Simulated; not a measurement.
Reactions of C3F6 (`FC(F)=C(F)C(F)(F)F`).

Program: an electronic-structure code. Geometries: PBE0-D4/def2-TZVP. ΔE: electronic, gas phase. CCSD(T)/CBS is the MP2 limit (def2-TZVPP, def2-QZVPP) plus CCSD(T) − MP2 in def2-TZVPP, frozen cores. This one scheme is used for every species, atoms too. Double bonds are as drawn, so ΔE can hold a change between cis and trans. DFT in def2-TZVPP. No spin–orbit coupling; open shells (•) take unrestricted orbitals. Spin–orbit coupling would lower the free atoms: a little for C, F. def2 core potentials past Kr. Bonds to Te are less sure, by a few kJ/mol each and by 10 to 20 or more in all where they break to atoms, as the def2 sets lack core-valence functions. Each species was taken in one conformer, which may not be the lowest.

```json
{"reaction": "`FC(F)=C(F)C(F)(F)F` + CH₄ → `C/C(F)=C(\\F)C(F)(F)F` + H–F", "r2SCAN-D4 (kcal/mol)": "-10.3", "revPBE-D4 (kcal/mol)": "-11.4", "PBE0-D4 (kcal/mol)": "-12.1", "CCSD(T)/CBS(def2) (kcal/mol)": "-15.5"}
{"reaction": "`FC(F)=C(F)C(F)(F)F` + H₂ → `F/C=C(\\F)C(F)(F)F` + H–F", "r2SCAN-D4 (kcal/mol)": "-21.2", "revPBE-D4 (kcal/mol)": "-21.6", "PBE0-D4 (kcal/mol)": "-23.6", "CCSD(T)/CBS(def2) (kcal/mol)": "-27.4"}
{"reaction": "`FC(F)=C(F)C(F)(F)F` + H₂O → `OC(F)(F)F` + `FC=C(F)F`", "r2SCAN-D4 (kcal/mol)": "-5.6", "revPBE-D4 (kcal/mol)": "-4.1", "PBE0-D4 (kcal/mol)": "-6.0", "CCSD(T)/CBS(def2) (kcal/mol)": "-4.6"}
{"reaction": "`FC(F)=C(F)C(F)(F)F` → `FC(F)=C(F)F` + `F[C]F`", "r2SCAN-D4 (kcal/mol)": "74.3", "revPBE-D4 (kcal/mol)": "68.0", "PBE0-D4 (kcal/mol)": "74.1", "CCSD(T)/CBS(def2) (kcal/mol)": "70.0"}
{"reaction": "`FC(F)=C(F)C(F)(F)F` + H₂Te → `FC(F)(F)[TeH]` + `FC=C(F)F`", "r2SCAN-D4 (kcal/mol)": "4.7", "revPBE-D4 (kcal/mol)": "2.2", "PBE0-D4 (kcal/mol)": "4.6", "CCSD(T)/CBS(def2) (kcal/mol)": "3.3"}
{"reaction": "`FC(F)=C(F)C(F)(F)F` → 3 C• + 6 F•", "r2SCAN-D4 (kcal/mol)": "931.0", "revPBE-D4 (kcal/mol)": "934.3", "PBE0-D4 (kcal/mol)": "931.1", "CCSD(T)/CBS(def2) (kcal/mol)": "914.8"}
{"reaction": "`FC(F)=C(F)C(F)(F)F` + HCl → `FC(F)=C(F)Cl` + `FC(F)F`", "r2SCAN-D4 (kcal/mol)": "7.1", "revPBE-D4 (kcal/mol)": "5.0", "PBE0-D4 (kcal/mol)": "6.0", "CCSD(T)/CBS(def2) (kcal/mol)": "6.9"}
{"reaction": "`FC(F)=C(F)C(F)(F)F` + H₂ → `FC=C(F)F` + `FC(F)F`", "r2SCAN-D4 (kcal/mol)": "-13.3", "revPBE-D4 (kcal/mol)": "-13.4", "PBE0-D4 (kcal/mol)": "-15.6", "CCSD(T)/CBS(def2) (kcal/mol)": "-16.4"}
```

Largest T1 diagnostic: 0.017, for `F[C]F`.

Wall-clock times of runs on species here (2 to 12 atoms): revPBE-D4/def2-TZVPP single point (16 runs), 0.1 to 5.5 s each on 2 to 8 threads, plus one NVIDIA H100 GPU for 2 of the runs; r2SCAN-D4/def2-TZVPP single point (16 runs), 0.2 to 8 s each on 2 to 8 threads, plus one NVIDIA H100 GPU for 2 of the runs; PBE0-D4/def2-TZVP relaxation (16 runs), 0.15 to 22 s each on 2 to 8 threads, plus one NVIDIA H100 GPU for 2 of the runs; PBE0-D4/def2-TZVP vibrational analysis (15 runs), 0.15 s to 2.8 min each on 2 to 8 threads, plus one NVIDIA H100 GPU for 2 of the runs. They ran on various AMD EPYC and Arm Neoverse processors (where recorded). Some hosts and some GPUs were shared with other jobs. The program was a development build.
